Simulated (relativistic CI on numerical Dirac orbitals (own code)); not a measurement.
**Calculated levels, Cf⁷⁵⁺**

Computed by Dirac-Coulomb-Breit CI, KLI orbitals optimised for each configuration, model QED (radiative potential, 1s self-energy scaled to tabulated hydrogen-like ionisation energies), unscaled Slater integrals (own radial code, finite nucleus).

Configurations in the expansion (outside the closed core [Ne]): 3s2 3p6 3d5, 3s2 3p5 3d6, 3s2 3p4 3d7, 3s 3p6 3d6, 3p6 3d7, 3s 3p5 3d7, 3s2 3p6 3d4 4s, 3s2 3p6 3d4 4p, 3s2 3p4 3d6 4s, 3s2 3p5 3d5 4s, 3s2 3p6 3d4 4f, 3s2 3p6 3d3 4s2, 3s 3p6 3d5 4s. Levels of other configurations are missing.

```
No.  Configuration  Term     J   E (eV)   %  Next component (%)           jj configuration (%)
 41    3s2 3p6 3d5    2G   9/2   816.02  46               21 4F            3d3/2 3d5/2^4 (100)
 42    3s2 3p6 3d5    2D   5/2   823.32  53               23 2F             3d3/2 3d5/2^4 (99)
 43    3s2 3p6 3d5    2G   7/2   828.68  45               37 2F            3d3/2 3d5/2^4 (100)
 44    3s2 3p6 3d5    2S   1/2   837.11  40               35 2P             3d3/2 3d5/2^4 (99)
 45    3s2 3p6 3d5    2D   3/2   862.18  72               14 2P             3d3/2 3d5/2^4 (99)
 46    3p5 3d6(5D)   6F°  11/2   970.79  46              20 2H°   3p3/2^3 3d3/2^3 3d5/2^3 (99)
 47    3p5 3d6(5D)   6F°   9/2   973.53  38              18 4F°   3p3/2^3 3d3/2^3 3d5/2^3 (99)
 48    3p5 3d6(3G)   4H°  13/2   976.22  67              23 4I°  3p3/2^3 3d3/2^3 3d5/2^3 (100)
 49    3p5 3d6(3P)   4P°   5/2   985.33  24              17 2F°   3p3/2^3 3d3/2^3 3d5/2^3 (99)
 50    3p5 3d6(3F)   2D°   3/2   985.76  30              25 4F°  3p3/2^3 3d3/2^3 3d5/2^3 (100)
 51    3p5 3d6(3F)   4F°   7/2   986.12  33              20 6D°   3p3/2^3 3d3/2^3 3d5/2^3 (99)
 52    3p5 3d6(3H)   4I°  15/2   986.49  65              35 2K°  3p3/2^3 3d3/2^3 3d5/2^3 (100)
 53    3p5 3d6(5D)   6D°   9/2   988.62  22              21 4F°   3p3/2^3 3d3/2^3 3d5/2^3 (99)
 54    3p5 3d6(3G)   2F°   7/2   991.60  35              18 4D°  3p3/2^3 3d3/2^3 3d5/2^3 (100)
 55    3p5 3d6(3H)   2I°  13/2   998.43  46              43 4H°  3p3/2^3 3d3/2^3 3d5/2^3 (100)
 56    3p5 3d6(3P)   4P°   1/2   998.94  34              25 4D°   3p3/2^3 3d3/2^3 3d5/2^3 (99)
 57    3p5 3d6(3G)   4G°  11/2  1000.60  41              26 4H°   3p3/2^3 3d3/2^3 3d5/2^3 (99)
 58    3p5 3d6(1F)   2G°   9/2  1001.71  32              28 4F°   3p3/2^3 3d3/2^3 3d5/2^3 (99)
 59    3p5 3d6(3D)   2P°   3/2  1003.78  25              25 4D°   3p3/2^3 3d3/2^3 3d5/2^3 (99)
 60    3p5 3d6(3P)   4D°   7/2  1007.67  30              17 2F°   3p3/2^3 3d3/2^3 3d5/2^3 (99)
 61    3p5 3d6(3P)   4D°   5/2  1015.20  20              17 2F°   3p3/2^3 3d3/2^3 3d5/2^3 (99)
 62    3p5 3d6(3F)   4G°   9/2  1020.72  36              34 2G°  3p3/2^3 3d3/2^3 3d5/2^3 (100)
 63    3p5 3d6(5D)   4D°   5/2  1022.52  41              13 2F°   3p3/2^3 3d3/2^3 3d5/2^3 (99)
 64    3p5 3d6(1S)   2P°   3/2  1022.96  32              27 4D°   3p3/2^3 3d3/2^3 3d5/2^3 (98)
 65    3p5 3d6(1G)   2H°  11/2  1030.74  58              24 4G°   3p3/2^3 3d3/2^3 3d5/2^3 (99)
 66    3p5 3d6(1F)   2F°   7/2  1031.80  40              23 2G°   3p3/2^3 3d3/2^3 3d5/2^3 (99)
 67    3p5 3d6(1F)   2F°   5/2  1034.37  26              20 2D°   3p3/2^3 3d3/2^3 3d5/2^3 (99)
 68    3p5 3d6(3P)   4D°   7/2  1035.33  24              23 2F°   3p3/2^3 3d3/2^3 3d5/2^3 (99)
 69    3p5 3d6(3P)   2D°   3/2  1037.69  41              16 4P°   3p3/2^3 3d3/2^3 3d5/2^3 (99)
 70    3p5 3d6(3F)   4D°   5/2  1040.87  29              21 4P°   3p3/2^3 3d3/2^3 3d5/2^3 (99)
 71    3p5 3d6(3D)   4P°   1/2  1041.10  34              26 4D°   3p3/2^3 3d3/2^3 3d5/2^3 (99)
 72    3p5 3d6(3F)   2F°   5/2  1046.15  32              23 2D°   3p3/2^3 3d3/2^3 3d5/2^3 (99)
 73    3p5 3d6(3H)   2H°  11/2  1046.52  47              26 2I°   3p3/2^3 3d3/2^3 3d5/2^3 (99)
 74    3p5 3d6(3G)   2G°   9/2  1046.64  31              20 4F°   3p3/2^3 3d3/2^3 3d5/2^3 (99)
 75    3p5 3d6(3G)   2F°   7/2  1047.88  30              26 4F°   3p3/2^3 3d3/2^3 3d5/2^3 (99)
 76    3p5 3d6(3F)   4D°   3/2  1052.06  22              19 6P°   3p3/2^3 3d3/2^3 3d5/2^3 (98)
 77    3p5 3d6(3F)   2G°   7/2  1055.05  32              28 2F°   3p3/2^3 3d3/2^3 3d5/2^3 (99)
 78    3p5 3d6(3F)   4D°   1/2  1056.94  39              33 2P°   3p3/2^3 3d3/2^3 3d5/2^3 (99)
 79    3p5 3d6(1F)   2G°   9/2  1057.72  60              17 4G°   3p3/2^3 3d3/2^3 3d5/2^3 (99)
 80    3p5 3d6(3D)   4P°   3/2  1061.17  32              21 2P°   3p3/2^3 3d3/2^3 3d5/2^3 (99)
 81    3p5 3d6(3D)   2D°   5/2  1065.98  26              21 4P°   3p3/2^3 3d3/2^3 3d5/2^3 (99)
 82    3p5 3d6(3H)   2G°   9/2  1066.08  39              28 2H°   3p3/2^3 3d3/2^3 3d5/2^3 (99)
 83    3p5 3d6(1D)   2F°   7/2  1073.90  34              21 4F°   3p3/2^3 3d3/2^3 3d5/2^3 (99)
 84    3p5 3d6(1G)   2F°   5/2  1076.03  38              26 2D°   3p3/2^3 3d3/2^3 3d5/2^3 (99)
 85    3p5 3d6(3P)   2D°   3/2  1078.32  33              24 2P°   3p3/2^3 3d3/2^3 3d5/2^3 (99)
```

Energies count from the lowest computed level; ° marks odd parity. Percentages are summed over parent terms; the parents shown are those of the largest component, closed shells are left out there. Filled j subshells are mostly left out of the jj labels.

The mean weight of the leading LS term, summed over parents, in these 45 levels is 38 %, and that of the leading jj configuration (from the same eigenvectors) 99 %, so jj coupling describes them better and the LS labels are nominal.

At this charge energies of transitions that change n are usually good to better than 1 %, and those within a shell (Δn = 0) to a few per cent.

LS names give the leading component of a level, which can be under half, so a name can repeat, a term be missing and a line seem to break the LS rules.

Timing: the calculation behind this took 1.9 s on one thread (processor not recorded).
